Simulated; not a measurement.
Input file for the program: U-r2SCAN/cc-pVTZ on FGaH4O (SMILES O.[F][GaH2]), a point of a bond scan (R = 4.205 Å).

Input:
```yaml
crystal:
  periodic: [false, false, false]
  atoms:
    - {symbol: Ga, position_ang: [0.35456496, -0.41925866, -0.04569609]}
    - {symbol: H, position_ang: [1.09223504, -2.50741174, 3.52901897]}
    - {symbol: H, position_ang: [1.26663665, -0.18702205, -1.29555498]}
    - {symbol: F, position_ang: [-1.41404782, -0.28321277, -0.43270988]}
    - {symbol: O, position_ang: [0.03842161, 1.62799176, 0.61154418]}
    - {symbol: H, position_ang: [-0.90847460, 1.59971507, 0.38587673]}
    - {symbol: H, position_ang: [0.44160570, 2.30195500, 0.05002015]}
basis:
  gaussian:
    orbitals: cc-pVTZ
hamiltonian:
  xc: {name: r2SCAN}
magnetization: {spin_polarized: true, initial_magnetization: 0}
```

It printed:

```
WARN dft: RAYON_NUM_THREADS=1 ignored (pool sized by the plan → 1); use --threads N
Functional definition: r2SCAN
integrals: 0.06 GiB planned
916 factors; their error is unknown
mean field: 0.64 GiB planned
mean field evaluation 1: about -57193.6533 eV, gradient 4.8e1 eV
mean field evaluation 2: about -57162.4226 eV, gradient 9.8e1 eV
mean field evaluation 4: about -57198.3352 eV, gradient 2.2e1 eV
mean field evaluation 8: about -57194.4400 eV, gradient 1.4e1 eV
mean field evaluation 16: about -57204.3911 eV, gradient 2.2e-5 eV
mean field evaluation 32: about -57205.4136 eV, gradient 6.4e0 eV
mean field -57205.51396343 eV, -2102.2638628660 hartree, gradient 2.4e-5 eV, S^2 0.961017; 3 other end points of the search recorded, 0 dependent functions left out
reference -57205.51398300 eV, -2102.2638635852 hartree; 26, 26 occupied and 133, 133 virtual orbitals, 916 factors
Total energy: -57205.51398300 eV, -2102.2638635852 hartree
```

The run converged. Its determinant has ⟨S²⟩ = 0.96, a mixture of spin states.

Cost: very roughly 21 core-seconds.
